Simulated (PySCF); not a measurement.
C5H5In, triplet, at the geometry of the source list (the spin is typed, not shown lowest) (all electrons, no relativity), with bond 10-5 at 1.4 times its length; CASSCF(6,7)/STO-3G run with PySCF.

Here is a job for PySCF.
```python
from pyscf import gto, scf, mcscf
import numpy

mol = gto.M(
    atom='''
In    1.51700000    0.15580000   -1.53390000
C     0.36560000   -1.04350000    0.48170000
C    -0.63640000   -0.89790000   -0.49170000
C    -0.91460000    0.47180000   -0.62790000
C    -0.08520000    1.17330000    0.26260000
C     0.70600000    0.23700000    0.94820000
H     0.71730000   -1.97930000    0.89070000
H    -1.18230000   -1.70200000   -0.96410000
H    -1.71350000    0.89880000   -1.21650000
H    -0.15898000    2.65464000    0.55898000
H     1.36420000    0.45460000    1.77650000
''',
    basis='sto-3g',
    spin=2,
    verbose=4,
)

mf = scf.ROHF(mol)
mf.kernel()
mc = mcscf.CASSCF(mf, 7, 6)
mc.fix_spin_(ss=2.0)
mc.kernel()
occ = numpy.linalg.eigvalsh(mc.fcisolver.make_rdm1(mc.ci, mc.ncas, mc.nelecas))[::-1]
ss = mc.fcisolver.spin_square(mc.ci, mc.ncas, mc.nelecas)[0]
print('natural occupations', occ.round(4), ' <S^2>', round(ss, 4))
```

Task: What does PySCF print? Leave out banner, timings and long lists.

Result: 
```
PySCF version 2.14.0

[INPUT] verbose = 4
[INPUT] num. atoms = 11
[INPUT] num. electrons = 84
[INPUT] charge = 0
[INPUT] spin (= nelec alpha-beta = 2S) = 2
[INPUT] symmetry False subgroup None
[INPUT] Mole.unit = angstrom
[INPUT] Symbol           X                Y                Z      unit          X                Y                Z       unit  Magmom
[...]
nuclear repulsion = 484.301376555158
number of shells = 31
number of NR pGTOs = 171
number of NR cGTOs = 57
basis = sto-3g
ecp = {}

******** <class 'pyscf.scf.rohf.ROHF'> ********
method = ROHF
initial guess = minao
damping factor = 0
level_shift factor = 0
DIIS = <class 'pyscf.scf.diis.CDIIS'>
diis_start_cycle = 1
diis_space = 8
diis_damp = 0
SCF conv_tol = 1e-09
SCF conv_tol_grad = None
SCF max_cycles = 50
direct_scf = True
direct_scf_tol = 1e-13
num. doubly occ = 41  num. singly occ = 2
Set gradient conv threshold to 3.16228e-05
init E= -5858.94050356709
[...]
cycle= 1 E= -5872.17113249064  delta_E= -13.2  |g|= 0.582  |ddm|= 3.34

WARN: HOMO 0.293273678091438 >= LUMO 0.215923608849213

cycle= 2 E= -5872.45069768839  delta_E= -0.28  |g|= 0.415  |ddm|= 1.88
[...]
cycle= 3 E= -5872.53757945908  delta_E= -0.0869  |g|= 0.0978  |ddm|= 0.563
[...]
cycle= 4 E= -5872.54419746698  delta_E= -0.00662  |g|= 0.0298  |ddm|= 0.193
[...]
cycle= 5 E= -5872.54463807563  delta_E= -0.000441  |g|= 0.00823  |ddm|= 0.0454
[...]
cycle= 6 E= -5872.54468095296  delta_E= -4.29e-05  |g|= 0.00151  |ddm|= 0.0148
[...]
cycle= 7 E= -5872.5446828551  delta_E= -1.9e-06  |g|= 0.000524  |ddm|= 0.00295
[...]
cycle= 8 E= -5872.54468316299  delta_E= -3.08e-07  |g|= 0.000141  |ddm|= 0.00145
[...]
cycle= 9 E= -5872.54468320392  delta_E= -4.09e-08  |g|= 4.85e-05  |ddm|= 0.000746
[...]
cycle= 10 E= -5872.54468322438  delta_E= -2.05e-08  |g|= 3.59e-05  |ddm|= 0.000639
[...]
cycle= 11 E= -5872.54468324141  delta_E= -1.7e-08  |g|= 3.52e-05  |ddm|= 0.000557
[...]
cycle= 12 E= -5872.5446832637  delta_E= -2.23e-08  |g|= 3.48e-05  |ddm|= 0.000737
[...]
cycle= 13 E= -5872.54468334435  delta_E= -8.06e-08  |g|= 3.38e-05  |ddm|= 0.00272
[...]
cycle= 14 E= -5872.54468370415  delta_E= -3.6e-07  |g|= 2.88e-05  |ddm|= 0.0135
[...]
cycle= 15 E= -5872.54468430033  delta_E= -5.96e-07  |g|= 3.21e-05  |ddm|= 0.0325
[...]
cycle= 16 E= -5872.54468429407  delta_E= 6.27e-09  |g|= 2.85e-05  |ddm|= 0.000519
[...]
cycle= 17 E= -5872.54468447939  delta_E= -1.85e-07  |g|= 3.05e-05  |ddm|= 0.021
[...]
cycle= 18 E= -5872.54468450978  delta_E= -3.04e-08  |g|= 1.16e-05  |ddm|= 0.00829
[...]
cycle= 19 E= -5872.54468451518  delta_E= -5.4e-09  |g|= 2.55e-06  |ddm|= 0.004
[...]
cycle= 20 E= -5872.54468451571  delta_E= -5.31e-10  |g|= 3.32e-06  |ddm|= 0.0016
[...]
Extra cycle  E= -5872.54468451574  delta_E= -2.46e-11  |g|= 1.03e-06  |ddm|= 7.29e-06
converged SCF energy = -5872.54468451574

******** <class 'pyscf.mcscf.mc1step.CASSCF'> ********
CAS (4e+2e, 7o), ncore = 39, nvir = 11
max_cycle_macro = 50
max_cycle_micro = 4
conv_tol = 1e-07
conv_tol_grad = None
orbital rotation max_stepsize = 0.02
orbital rotation threshold for CI restart = 0.01
augmented hessian ah_max_cycle = 30
augmented hessian ah_conv_tol = 1e-12
augmented hessian ah_linear dependence = 1e-14
augmented hessian ah_level shift = 1e-08
augmented hessian ah_start_tol = 2.5
augmented hessian ah_start_cycle = 3
augmented hessian ah_grad_trust_region = 3
kf_trust_region = 3
kf_interval = 4
ci_response_space = 4
ci_grad_trust_region = 3
with_dep4 0
natorb = False
canonicalization = True
sorting_mo_energy = False
ao2mo_level = 2
internal_rotation = False
******** <class 'pyscf.fci.addons.SpinPenaltyFCISolver'> ********
max. cycles = 50
conv_tol = 1e-08
davidson only = True
linear dependence = 1e-12
level shift = 0.001
max iter space = 12
nroots = 1
pspace_size = 400
spin = None
CASCI E = -5872.57233469873  S^2 = 2.0000000
Set conv_tol_grad to 0.000316228
macro iter   1 ( 21 JK    4 micro), CASSCF E = -5872.58072617871  dE = -8.39147998e-03  S^2 = 2.0000000
               |grad[o]|=0.0268  |grad[c]|=0.0118  |ddm|=0.018  |maxRot[o]|=0.314
macro iter   2 ( 21 JK    4 micro), CASSCF E = -5872.58783497804  dE = -7.10879933e-03  S^2 = 2.0000000
               |grad[o]|= 0.02  |grad[c]|=0.00836  |ddm|=0.0195  |maxRot[o]|=0.314
macro iter   3 ( 21 JK    4 micro), CASSCF E = -5872.59139033146  dE = -3.55535342e-03  S^2 = 2.0000000
               |grad[o]|=0.0104  |grad[c]|=0.0138  |ddm|=0.0219  |maxRot[o]|=0.258
macro iter   4 ( 21 JK    4 micro), CASSCF E = -5872.59420318024  dE = -2.81284878e-03  S^2 = 2.0000000
               |grad[o]|=0.00898  |grad[c]|=0.00959  |ddm|=0.0199  |maxRot[o]|=0.314
macro iter   5 ( 14 JK    4 micro), CASSCF E = -5872.59534705745  dE = -1.14387721e-03  S^2 = 2.0000000
               |grad[o]|=0.00763  |grad[c]|=0.00391  |ddm|=0.0165  |maxRot[o]|=0.133
macro iter   6 ( 14 JK    4 micro), CASSCF E = -5872.59564659225  dE = -2.99534806e-04  S^2 = 2.0000000
               |grad[o]|=0.00368  |grad[c]|=0.00205  |ddm|=0.0212  |maxRot[o]|=0.041
macro iter   7 ( 12 JK    4 micro), CASSCF E = -5872.59571511174  dE = -6.85194882e-05  S^2 = 2.0000000
               |grad[o]|=0.00165  |grad[c]|=0.00125  |ddm|=0.0195  |maxRot[o]|=0.0201
macro iter   8 ( 11 JK    4 micro), CASSCF E = -5872.59573610242  dE = -2.09906830e-05  S^2 = 2.0000000
               |grad[o]|=0.000831  |grad[c]|=0.00116  |ddm|=0.0166  |maxRot[o]|=0.0173
macro iter   9 (  9 JK    4 micro), CASSCF E = -5872.59574773396  dE = -1.16315396e-05  S^2 = 2.0000000
               |grad[o]|=0.000574  |grad[c]|=0.000738  |ddm|=0.0136  |maxRot[o]|=0.0139
macro iter  10 (  3 JK    1 micro), CASSCF E = -5872.59575051301  dE = -2.77904837e-06  S^2 = 2.0000000
               |grad[o]|=0.000434  |grad[c]|=0.000395  |ddm|=0.00427  |maxRot[o]|=0.00406
macro iter  11 (  3 JK    1 micro), CASSCF E = -5872.59575280781  dE = -2.29480156e-06  S^2 = 2.0000000
               |grad[o]|=0.000408  |grad[c]|=0.000371  |ddm|=0.00356  |maxRot[o]|=0.00364
macro iter  12 (  3 JK    1 micro), CASSCF E = -5872.59575473633  dE = -1.92851985e-06  S^2 = 2.0000000
               |grad[o]|=0.000374  |grad[c]|=0.000342  |ddm|=0.00329  |maxRot[o]|=0.00334
macro iter  13 (  3 JK    1 micro), CASSCF E = -5872.59575634798  dE = -1.61164735e-06  S^2 = 2.0000000
               |grad[o]|=0.00034  |grad[c]|=0.000318  |ddm|=0.0029  |maxRot[o]|=0.00305
macro iter  14 (  3 JK    1 micro), CASSCF E = -5872.59575769794  dE = -1.34995389e-06  S^2 = 2.0000000
               |grad[o]|=0.000311  |grad[c]|=0.000293  |ddm|=0.00275  |maxRot[o]|=0.00279
macro iter  15 (  3 JK    1 micro), CASSCF E = -5872.59575879938  dE = -1.10144356e-06  S^2 = 2.0000000
               |grad[o]|=0.000271  |grad[c]|=0.000277  |ddm|=0.00225  |maxRot[o]|=0.00248
macro iter  16 (  3 JK    1 micro), CASSCF E = -5872.59575972919  dE = -9.29808266e-07  S^2 = 2.0000000
               |grad[o]|=0.000252  |grad[c]|=0.000258  |ddm|=0.00207  |maxRot[o]|=0.00228
macro iter  17 (  3 JK    1 micro), CASSCF E = -5872.59576051279  dE = -7.83606993e-07  S^2 = 2.0000000
               |grad[o]|=0.000232  |grad[c]|=0.000239  |ddm|=0.00187  |maxRot[o]|=0.00209
macro iter  18 (  3 JK    1 micro), CASSCF E = -5872.59576117496  dE = -6.62170351e-07  S^2 = 2.0000000
               |grad[o]|=0.000214  |grad[c]|=0.000221  |ddm|=0.0017  |maxRot[o]|=0.00192
macro iter  19 (  3 JK    1 micro), CASSCF E = -5872.59576173303  dE = -5.58062311e-07  S^2 = 2.0000000
               |grad[o]|=0.000196  |grad[c]|=0.000204  |ddm|=0.00153  |maxRot[o]|=0.00176
macro iter  20 (  3 JK    1 micro), CASSCF E = -5872.59576220446  dE = -4.71430212e-07  S^2 = 2.0000000
               |grad[o]|=0.00018  |grad[c]|=0.000188  |ddm|=0.0014  |maxRot[o]|=0.00162
macro iter  21 (  3 JK    1 micro), CASSCF E = -5872.59576259701  dE = -3.92557922e-07  S^2 = 2.0000000
               |grad[o]|=0.000164  |grad[c]|=0.000174  |ddm|=0.00127  |maxRot[o]|=0.00148
macro iter  22 (  3 JK    1 micro), CASSCF E = -5872.59576291148  dE = -3.14461431e-07  S^2 = 2.0000000
               |grad[o]|=0.000137  |grad[c]|=0.000168  |ddm|=0.00107  |maxRot[o]|=0.00126
macro iter  23 (  3 JK    1 micro), CASSCF E = -5872.59576319438  dE = -2.82906512e-07  S^2 = 2.0000000
               |grad[o]|=0.000141  |grad[c]|=0.000149  |ddm|=0.000366  |maxRot[o]|=0.00124
macro iter  24 (  3 JK    1 micro), CASSCF E = -5872.59576343048  dE = -2.36092092e-07  S^2 = 2.0000000
               |grad[o]|=0.000133  |grad[c]|=0.000138  |ddm|=0.00099  |maxRot[o]|=0.00116
macro iter  25 (  3 JK    1 micro), CASSCF E = -5872.59576360558  dE = -1.75106834e-07  S^2 = 2.0000000
               |grad[o]|=9.85e-05  |grad[c]|=0.000134  |ddm|=0.00093  |maxRot[o]|=0.000883
macro iter  26 (  3 JK    1 micro), CASSCF E = -5872.59576375566  dE = -1.50073902e-07  S^2 = 2.0000000
               |grad[o]|=9.15e-05  |grad[c]|=0.000122  |ddm|=0.000879  |maxRot[o]|=0.000829
macro iter  27 (  3 JK    1 micro), CASSCF E = -5872.59576388661  dE = -1.30955414e-07  S^2 = 2.0000000
               |grad[o]|=8.59e-05  |grad[c]|=0.000115  |ddm|=0.000757  |maxRot[o]|=0.000772
macro iter  28 (  3 JK    1 micro), CASSCF E = -5872.59576400047  dE = -1.13857823e-07  S^2 = 2.0000000
               |grad[o]|=7.92e-05  |grad[c]|=0.000107  |ddm|=0.000181  |maxRot[o]|=0.00072
macro iter  29 (  3 JK    1 micro), CASSCF E = -5872.59576410950  dE = -1.09027496e-07  S^2 = 2.0000000
               |grad[o]|=8.67e-05  |grad[c]|=0.000109  |ddm|=0.000564  |maxRot[o]|=0.000775
macro iter  30 (  3 JK    1 micro), CASSCF E = -5872.59576419135  dE = -8.18572516e-08  S^2 = 2.0000000
               |grad[o]|=6.55e-05  |grad[c]|=9.76e-05  |ddm|=    0  |maxRot[o]|=0.000596
macro iter  31 (  3 JK    1 micro), CASSCF E = -5872.59576427425  dE = -8.29004421e-08  S^2 = 2.0000000
               |grad[o]|=7.22e-05  |grad[c]|=8.66e-05  |ddm|=    0  |maxRot[o]|=0.000656
macro iter  32 (  3 JK    1 micro), CASSCF E = -5872.59576434620  dE = -7.19437594e-08  S^2 = 2.0000000
               |grad[o]|=6.98e-05  |grad[c]|=7.5e-05  |ddm|=    0  |maxRot[o]|=0.000633
1-step CASSCF converged in  32 macro (213 JK  59 micro) steps
CASSCF canonicalization
Density matrix diagonal elements [1.93330164 1.93811277 1.0021409  0.99239349 0.0213276  0.04491748
 0.06780613]
CASSCF energy = -5872.59576434620
CASCI E = -5872.59576434620  E(CI) = -5.22241391920943  S^2 = 2.0000000
natural occupations [1.9393 1.9334 1.0016 0.9929 0.0676 0.0493 0.0159]  <S^2> 2.0
```
